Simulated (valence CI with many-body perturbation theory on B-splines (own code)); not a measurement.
Level structure of Db⁸³⁺

Level of theory: valence CI with perturbative core correlation (CI+MBPT): four valence electrons over a frozen Dirac-Fock core [Ar], a basis of 7 s, 7 p, 8 d, 6 f, 4 g, 1 h functions for each j, with the one-electron correlation potential Σ1 (screened to all orders), the two-electron term Σ2, the three-electron term Σ3, Breit, model QED; selected single and double excitations, second order for the rest, scaled by the run's own slope (own B-spline code, finite nucleus).

No measured spectrum was set against this ion. As an estimate, large intervals hold to a few tenths of a per cent, small ones and those within an open d or f shell to about a per cent. Excitations out of the core, of the other parity, are not computed and may begin above about 390 eV (a cautious bound); beyond it only levels of the ground parity were kept, without lifetimes. Only levels of the ground parity were solved; by the run's estimate the other parity begins above the list, which can be wrong where configurations are misplaced.

Levels 1 to 15 of 15, with energies above the lowest level, (3d3/2^4) J=0. "Leading %" is the weight of the configuration and term that name the level; weights of strongly mixed levels are sums over their largest components and can fall short. In the jj column 3d3/2^4 stands for four electrons in 3d with j = 3/2.

```tsv
No.	Configuration	Term	J	E (eV)	Leading %	Second component	Leading jj
1	3d⁴	³P	0	0.00	62	21 % 3d⁴ ⁵D	3d3/2^4 (100 %)
2	3d⁴	⁵D	1	360.99	51	49 % 3d⁴ ³P	3d3/2^3 3d5/2 (100 %)
3	3d⁴	¹G	4	376.06	28	27 % 3d⁴ ³F	3d3/2^3 3d5/2 (100 %)
4	3d⁴	¹D	2	385.71	22	21 % 3d⁴ ³D	3d3/2^3 3d5/2 (100 %)
5	3d⁴	³F	3	389.96	33	20 % 3d⁴ ³G	3d3/2^3 3d5/2 (100 %)
6	3d⁴	⁵D	2	733.56	63	15 % 3d⁴ ³P	3d3/2^2 3d5/2^2 (100 %)
7	3d⁴	⁵D	0	735.80	68	26 % 3d⁴ ¹S	3d3/2^2 3d5/2^2 (100 %)
8	3d⁴	³H	4	737.41	41	30 % 3d⁴ ⁵D	3d3/2^2 3d5/2^2 (100 %)
9	3d⁴	⁵D	3	742.22	46	23 % 3d⁴ ³G	3d3/2^2 3d5/2^2 (100 %)
10	3d⁴	³H	5	743.60	65	35 % 3d⁴ ³G	3d3/2^2 3d5/2^2 (100 %)
11	3d⁴	¹I	6	745.92	58	42 % 3d⁴ ³H	3d3/2^2 3d5/2^2 (100 %)
12	3d⁴	³D	1	757.66	48	36 % 3d⁴ ³P	3d3/2^2 3d5/2^2 (100 %)
13	3d⁴	³F	3	757.99	44	27 % 3d⁴ ³G	3d3/2^2 3d5/2^2 (100 %)
14	3d⁴	³G	4	758.80	48	44 % 3d⁴ ¹G	3d3/2^2 3d5/2^2 (100 %)
15	3d⁴	³F	2	763.69	34	29 % 3d⁴ ³P	3d3/2^2 3d5/2^2 (100 %)
```

The ionisation energy to 3d³ ²D3/2 of the next ion comes out as 12037 eV (NIST: 12040 ± 190 eV (theoretical)). All 15 levels together are meant to be complete up to 389.64 eV.

Run time: the calculation behind this took 19 s of wall time on one thread of Intel Xeon at 2.3 GHz. The host was shared with other jobs.
